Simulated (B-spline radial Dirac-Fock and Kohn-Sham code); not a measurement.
**Core and valence levels of Np³⁴⁺**

System: the Np³⁴⁺ ion, 1s2 2s2 2p6 3s2 3p6 3d10 4s2 4p6 4d10 4f13; nuclear rms radius 5.7436 fm (A = 237).

Calculated with a radial finite-basis atomic code, using relaxed Dirac-Fock hole states (ΔSCF) with Breit and QED corrections and a finite nucleus. Correlation and solid-state effects are left out. Energies are counted from the vacuum level.

All terms are in eV, carry their sign (relaxation lowers the binding energy) and add up to the binding energy; ⟨r⟩ is the mean radius of the orbital in the initial state.

```tsv
subshell	−ε (Koopmans)	relaxation	Breit	QED	binding energy	⟨r⟩ (bohr)
1s	120648.5	-86.48	-497.55	-266.24	119798.2	0.013
2s	23696.1	-45.33	-62.45	-44.44	23543.8	0.056
2p1/2	22874.2	-50.99	-103.23	-3.77	22716.2	0.045
2p3/2	18826.5	-44.96	-54.87	-5.92	18720.7	0.055
3s	6870.2	-19.86	-12.91	-10.56	6826.8	0.144
3p1/2	6497.9	-21.33	-21.46	-1.26	6453.8	0.136
3p3/2	5549.2	-18.27	-10.84	-1.66	5518.4	0.154
3d3/2	4966.0	-21.61	-9.74	0.64	4935.3	0.133
3d5/2	4775.7	-20.59	-6.61	0.17	4748.6	0.138
4s	2544.8	-4.31	-3.49	-2.93	2534.1	0.311
4p1/2	2375.1	-4.49	-5.63	-0.33	2364.7	0.309
4p3/2	2115.2	-3.41	-2.68	-0.45	2108.6	0.341
4d3/2	1844.3	-3.74	-2.16	0.15	1838.5	0.335
4d5/2	1795.3	-3.40	-1.37	0.03	1790.5	0.345
4f	1436.5	-4.06	-0.40	0.11	1432.2	0.330
```

For the deepest level, K (1s), the Breit terms make up -0.415 % of the binding energy, QED -0.222 % and orbital relaxation -0.072 %.

Spin-orbit splittings: 2p 3995.4 eV, 3p 935.4 eV, 3d 186.7 eV, 4p 256.0 eV, 4d 47.99 eV.

Going to the tabulated ground configuration of the next ion removes an electron from N6,7 (4f), computed at 1432.2 eV. NIST lists 1360 ± 70 eV as the ionisation energy of this species (theoretical), -72.16 eV from the computed value. Where a p, d or f shell is open in either ion the computed value averages over both j values and all terms, while the table refers to the lowest levels; that difference holds spin-orbit splitting (largest in heavy or highly charged ions), term energies where several electrons share open shells, and correlation, and it can reach 10 % or more.
